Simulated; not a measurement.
Two members of one family (Series Cu(acnac)L), computed with an electronic-structure code in the gas phase. Binding counts from free atoms in the multiplicity of their measured ground term, without zero-point energy. Names give formal oxidation states. The structures are stationary points that may keep the symmetry of their start.

First: Cu(acnac)(C3H6) (singlet, charge 0, PBE-D4/def2-SVP geometry).

```xyz
25

Cu   -0.204    0.978   -0.490
O     0.531   -0.400   -1.648
C     1.017   -1.493   -1.182
C     1.525   -2.481   -2.220
C     1.110   -1.855    0.179
C     0.689   -1.084    1.295
C     0.923   -1.675    2.671
N     0.123    0.114    1.191
H     2.570   -2.786   -2.009
H     0.910   -3.405   -2.220
H     1.474   -2.019   -3.224
H     1.559   -2.836    0.400
H     0.534   -2.712    2.729
H     0.438   -1.074    3.464
H     2.010   -1.727    2.892
H    -0.104    0.519    2.106
C    -0.891    2.477   -1.630
C    -1.125    2.752   -0.271
C    -2.467    2.596    0.399
H    -1.702    2.095   -2.275
H    -0.025    2.913   -2.154
H    -0.404    3.407    0.255
H    -2.373    2.221    1.438
H    -2.993    3.576    0.459
H    -3.125    1.898   -0.155
```

```csv
level,HOMO (eV),LUMO (eV),gap (eV),binding per atom (eV)
PBE-D4/def2-SVP,-4.53,-1.18,3.35,4.51
PBE-D4/def2-TZVP,-4.74,-1.41,3.33,4.43
r2SCAN-D4/def2-TZVP,-4.89,-1.24,3.65,4.33
PBE0-D4/def2-SVP,-5.56,-0.25,5.31,4.40
PBE0-D4/def2-TZVP,-5.72,-0.45,5.26,4.33
```

Metal–donor distances: 1 × O 1.95 Å, 1 × N 1.92 Å, 2 × C 2.00 to 2.01 Å.

Second: Cu(acnac)(AsMe3) (singlet, charge 0, PBE-D4/def2-SVP geometry).

Cartesian coordinates in Å:
```
Cu 0.245 0.018 0.615
O -0.745 -0.477 -1.072
C -1.431 -1.556 -1.126
C -2.138 -1.814 -2.447
C -1.585 -2.505 -0.085
C -1.016 -2.465 1.217
C -1.301 -3.635 2.142
N -0.235 -1.487 1.672
H -2.724 -2.753 -2.457
H -2.814 -0.962 -2.674
H -1.387 -1.846 -3.265
H -2.216 -3.377 -0.308
H -2.127 -4.271 1.775
H -1.562 -3.276 3.160
H -0.397 -4.274 2.242
H 0.065 -1.655 2.639
As 1.262 1.981 0.148
C 3.225 2.100 0.091
C 0.819 2.568 -1.675
C 0.843 3.618 1.156
H 3.552 3.095 -0.272
H 3.613 1.314 -0.583
H 3.631 1.924 1.107
H 1.095 1.755 -2.373
H -0.277 2.704 -1.737
H 1.339 3.508 -1.948
H -0.252 3.776 1.144
H 1.171 3.494 2.206
H 1.348 4.497 0.710
```

What does the change do? Estimate second minus first.


```csv
level,Δ HOMO (eV),Δ LUMO (eV),Δ gap (eV),Δ binding per atom (eV)
PBE-D4/def2-SVP,0.91,0.22,-0.69,-0.25
PBE-D4/def2-TZVP,0.83,0.18,-0.65,-0.24
r2SCAN-D4/def2-TZVP,0.89,0.18,-0.70,-0.22
PBE0-D4/def2-SVP,0.48,0.20,-0.28,-0.24
PBE0-D4/def2-TZVP,0.41,0.16,-0.25,-0.22
```

Metal–donor distances: 1 × O 2.02 Å, 1 × N 1.90 Å, 1 × As 2.26 Å.

Wall time of the runs with 25 to 29 atoms in the input: PBE-D4/def2-SVP single point (5 runs), 4.1 to 41 s each; PBE-D4/def2-TZVP single point (4 runs), 11 to 48 s each; r2SCAN-D4/def2-TZVP single point (3 runs), 15 to 36 s each; PBE0-D4/def2-SVP single point (5 runs), 7.5 to 70 s each; PBE0-D4/def2-TZVP single point (4 runs), 18 to 48 s each; PBE-D4/def2-SVP relaxation (2 runs), 22 s to 2.6 min each. They ran on 4 threads of Arm Neoverse V2. Launch command: `dft run in.yaml --threads 4 --pin off --events-out ev --progress --plain --max-ram 6963MiB`. This isn't a like-for-like benchmark. The hosts were shared with other jobs. The program was a development build.
